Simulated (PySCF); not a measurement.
# Telling isomers of C$_{6}$H$_{8}$F$_{3}$N$_{3}$ apart by NMR

[PySCF 2.14: structure optimised with GFN2-xTB; NMR shieldings at PBE0/pcSseg-1/GIAO; non-relativistic Hamiltonian; equivalent nuclei averaged; single conformer; in vacuum]

Chemical shifts δ = σref − σ; ¹H (σref 31.72) and ¹³C (σref 186.93) vs TMS, all at this level. Splittings of carbon signals by F and P are missing where no couplings were computed. Where no couplings were computed, multiplicities follow the n + 1 count of equivalent neighbours, and m marks all less simple cases (inequivalent or close neighbours, rings, F or P nearby). Shifts are as computed. Against solution values, carbons near 30 ppm lie about +3 ppm off and those near 130 ppm about +5 ppm. Of 1211 compounds with measured shifts, 218 miss one by over three times the rms of a fit or turn the order of signals round; such compounds aren't used in these exercises.

(1) Tabulate the signals of `CCn1nc(C)c(C(F)(F)F)n1`, `CC(C)n1ncc(C(F)(F)F)n1`, `CC(C)n1nncc1C(F)(F)F`, `CCn1nnc(C(F)(F)F)c1C` and their relative energies.

(2) What is the quickest way to tell CC(C)n1ncc(C(F)(F)F)n1 from CCn1nnc(C(F)(F)F)c1C?

(3) What is the quickest way to tell CCn1nc(C)c(C(F)(F)F)n1 from CC(C)n1ncc(C(F)(F)F)n1?

(4) What is the quickest way to tell CC(C)n1ncc(C(F)(F)F)n1 from CC(C)n1nncc1C(F)(F)F?

Answers

(1) 
```tsv
SMILES	carbon types	δC	δH	E rel. (kcal/mol)
CCn1nc(C)c(C(F)(F)F)n1	3×C 1×CH2 2×CH3	149.8, 142.7, 131.7, 51.7, 19.3, 12.3	4.44 (q, 2H), 2.68 (s, 3H), 1.47 (t, 3H)	0.0
CC(C)n1ncc(C(F)(F)F)n1	2×C 2×CH 2×CH3	146.0, 136.4, 131.0, 58.9, 25.3	7.79 (m, 1H), 4.85 (sept, 1H), 1.62 (d, 6H)	2.8
CC(C)n1nncc1C(F)(F)F	2×C 2×CH 2×CH3	138.4, 134.3, 131.2, 53.3, 25.6	8.05 (m, 1H), 4.72 (sept, 1H), 1.76 (d, 6H)	10.1
CCn1nnc(C(F)(F)F)c1C	3×C 1×CH2 2×CH3	143.0, 140.2, 132.0, 44.5, 18.5, 9.9	4.40 (q, 2H), 2.58 (s, 3H), 1.42 (t, 3H)	5.8
```

Energies are electronic energies at PBE0/pcSseg-1 on these geometries, without zero-point or thermal terms, each for the one conformer computed, which needn't be the lowest.

(2) Count the carbon signals: 5 against 6. The first has an aromatic CH next to a ring nitrogen at 136.4 ppm, the second an sp3 CH2 bonded to N at 44.5 ppm. Their most deshielded carbons lie at 146.0 and 143.0 ppm. In the proton spectra the most deshielded non-exchanging signals are 7.79 (m, 1H) and 4.40 (q, 2H).

(3) Count the carbon signals: 6 against 5. The first has an sp3 CH2 bonded to N at 51.7 ppm, the second an aromatic CH next to a ring nitrogen at 136.4 ppm. Their most deshielded carbons lie at 149.8 and 146.0 ppm. In the proton spectra the most deshielded non-exchanging signals are 4.44 (q, 2H) and 7.79 (m, 1H).

(4) Both give the same number of carbon signals, with the same numbers of each carbon type, so the positions decide. The first has a substituted aromatic carbon next to a ring nitrogen (C) at 146.0 ppm, the second an sp3 CH bonded to N at 53.3 ppm. Their most deshielded carbons lie at 146.0 and 138.4 ppm.

Timing: 4 timed runs behind this (PBE0/pcSseg-1 NMR shielding; inputs of 20 atoms) took 52 s to 2.5 min of wall time each, on one thread of Arm Neoverse V1 (where recorded). Some hosts were shared, so the times are rough.
